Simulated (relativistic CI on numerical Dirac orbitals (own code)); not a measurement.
**Sensitivity of the levels of Mc⁷⁰⁺ to α and to the nuclear radius**

Method of calculation: Dirac-Coulomb-Breit CI, separate exchange-only KLI orbitals for each configuration, derivatives by finite differences, unscaled Slater integrals, QED left out (own radial code, finite nucleus).

Configurations in the expansion (outside the closed core [Ar] 3d10): 4s2 4p6 4d9, 4s2 4p6 4d8 4f, 4s2 4p5 4d10, 4s2 4p5 4d9 4f, 4s 4p6 4d10, 4s 4p6 4d9 4f, 4s2 4p6 4d8 5s, 4s2 4p4 4d10 4f. Levels of other configurations are missing.

With x = (α/α₀)² − 1 an excitation energy changes as ω = ω₀ + qx; K = 2q/ω₀ is the relative enhancement. Terms are leading LS components, so labels can repeat. The field-shift factor is F = δν/δ⟨r²⟩ for the transition from the lowest level.

Lowest level 4s2 4p6 4d9 2D_5/2.

```
                  Level  ω₀ (cm⁻¹)   q (cm⁻¹)        K  F (GHz/fm²)
     4s2 4p6 4d9 2D_3/2    1394003  1.465e+06      2.1          522
 4s2 4p6 4d8 4f 2F°_5/2    3145414      23050   0.0147          730
 4s2 4p6 4d8 4f 4P°_3/2    3172821      28960   0.0183          734
 4s2 4p6 4d8 4f 4F°_7/2    3183020      28990   0.0182          736
4s2 4p6 4d8 4f 2I°_13/2    3203841       9414  0.00588          735
 4s2 4p6 4d8 4f 4G°_9/2    3223969      18730   0.0116          738
 4s2 4p6 4d8 4f 2F°_5/2    3233107      31250   0.0193          736
4s2 4p6 4d8 4f 4H°_11/2    3244820      16410   0.0101          737
 4s2 4p6 4d8 4f 2G°_7/2    3278566      23960   0.0146          731
 4s2 4p6 4d8 4f 2D°_3/2    3287936      26730   0.0163          741
 4s2 4p6 4d8 4f 2H°_9/2    3314703      20270   0.0122          741
 4s2 4p6 4d8 4f 2P°_1/2    3322276      21970   0.0132          741
 4s2 4p6 4d8 4f 2F°_5/2    3424294      30740    0.018          753
4s2 4p6 4d8 4f 4I°_15/2    3612749     419800    0.232          922
 4s2 4p6 4d8 4f 2P°_1/2    3622468     431300    0.238          922
 4s2 4p6 4d8 4f 2G°_9/2    3626735     428100    0.236          921
4s2 4p6 4d8 4f 4H°_13/2    3649980     424900    0.233          922
 4s2 4p6 4d8 4f 2F°_7/2    3679773     431800    0.235          918
4s2 4p6 4d8 4f 2H°_11/2    3681992     425500    0.231          927
 4s2 4p6 4d8 4f 2P°_3/2    3730991     517300    0.277          941
 4s2 4p6 4d8 4f 2G°_9/2    3743529     430600     0.23          924
 4s2 4p6 4d8 4f 2D°_5/2    3773496     431900    0.229          930
4s2 4p6 4d8 4f 4G°_11/2    3778403     429700    0.227          936
```

At this charge energies of transitions that change n are usually good to better than 1 %, and those within a shell (Δn = 0) to a few per cent.
